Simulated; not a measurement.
Harmonic frequencies (cm⁻¹) at PBE0-D4/def2-TZVP from the program: 28, 87, 114, 168, 273, 401, 500, 557, 573, 619, 744, 829, 832, 870, 876, 905, 916, 954, 2142, 2164, 2178, 2201, 2270, 3920.

Each molecule was computed in one conformer, which needn't be the lowest.

Question: Which molecule is it?
A. `O[SiH2][S][GeH3]`
B. `S[SiH2][O][GeH3]`
C. `[GeH3][CH2][GeH3]`
D. `O[SiH2]N[SiH](O)O`

Answer: A.

Wall-clock times of runs on species here: PBE0-D4/def2-TZVP vibrational analysis (4 runs), 80 s to 2.4 min each. They ran on 2 to 4 threads of various AMD EPYC, Arm Neoverse and Intel Xeon processors, plus one NVIDIA H100 GPU for one of the runs. Shared hosts and GPUs; development build.
